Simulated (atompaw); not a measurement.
Scattering properties, PAW (atompaw) potential for Mg (Z = 12)

- Element: magnesium
- Generator: atompaw 4.2.0.5
- Type: PAW
- Functional: PBE
- Relativity: scalar-relativistic
- Frozen core: [Ne]
- Valence charge: 2
- Reference configuration: 3s1.75 3p0.25
- Partial waves: 3s (bound): rc 1.95 bohr; 3s channel at 1 Ry: rc 3.00 bohr; 3p (bound): rc 3.00 bohr; 3p channel at 3.25 Ry: rc 3.00 bohr; 3d channel at 0.35 Ry: rc 3.00 bohr
- Local potential: troulliermartins scheme with l = 3 at 0 Ry, radius 1.95 bohr
- Core correction: smooth core density matched at 2.80 bohr
- Augmentation charge: sinc compensation charge, radius 2.30 bohr; PAW radius 3.00 bohr; waves and projectors: custom polynom2 7 10 vanderbiltortho

The phase is arctan(r·u′/u) with u = r·R(r), unwrapped; energies in Ry, scanned from -2 to 5 Ry. A pole is an energy at which the radial function vanishes at the test radius. The pseudo phase is shifted by a multiple of π to meet the all-electron one at the reference energy, and phase errors are pseudo minus all-electron; the curves can meet again beyond the range given. Levels narrower than the energy grid can be missing from the lists of poles.

Problem. For each channel, where are the poles, and over which energies does the pseudopotential scatter like the atom?

Solution.

```tsv
channel	radius (bohr)	reference energy (Ry)	poles, all-electron	poles, pseudo	unbroken range about the reference energy with phases within 0.05 rad	phase error 1 Ry above the reference energy (rad)
s	3.00	-0.37	0.68	0.67, 2.26	below 1.6	-0.002
p	3.00	-0.11	1.34	1.32	the whole range	-0.004
d	3.00	0.35	1.98	3.44	below 0.5	+0.142
```

Phases in the p channel:

```
E (Ry)  all-electron  pseudo
 -2.00         1.311   1.309
 -1.52         1.263   1.262
 -1.04         1.179   1.178
 -0.56         0.984   0.983
 -0.08         0.219   0.219
  0.40        -1.095  -1.099
  0.88        -1.441  -1.445
  1.36        -1.575  -1.580
  1.84        -1.666  -1.670
  2.32        -1.761  -1.765
  2.80        -1.917  -1.919
  3.28        -2.385  -2.385
  3.76        -3.842  -3.871
  4.24        -4.381  -4.412
  4.72        -4.538  -4.572
```

Run time: the atompaw run behind this took 1.5 s of wall time on one thread (processor not recorded).
